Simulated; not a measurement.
Trial structure: [H2Sb]+ (intended: bonds Sb1–H2, Sb1–H3), all coordinates scaled by 1.25.

```xyz
3

Sb     0.0201     1.0070     0.0421
H     -1.5219    -0.4745    -0.0054
H      1.5018    -0.5325    -0.0367
```
Charge +1, spin multiplicity 1.

Problem. What does the optimisation end at, by frozen-core CCSD(T)/def2-TZVP with def2 ECPs, restricted as run?

Solution. After 5 energy evaluations the energy has fallen by 1.56 eV and the intended bonds are there. Against the start: Newly counted as bonds: Sb1–H2 (2.14 → 1.70 Å), Sb1–H3 (2.14 → 1.70 Å). The end point (C2v): minimum.

Final geometry:
Bond lengths (Å): Sb1–H2 1.701, Sb1–H3 1.701; angles (°): H2–Sb1–H3 90.7.

The log notes that the restricted HF determinant, a minimum among restricted ones, is lowered by spin polarisation, as is common in HF with low-lying triplets, stretched bonds or diradicals. Frozen orbitals beyond the core potentials: 4. Bonds are judged by distance (1.2 times the sum of covalent radii, 1.32 for bridging hydrogen, 1.5 where pieces are held stiffly; atoms across a flat four-ring of two O, N, S or halogen bridges, and doubly bridged s-block atoms, are not joined).
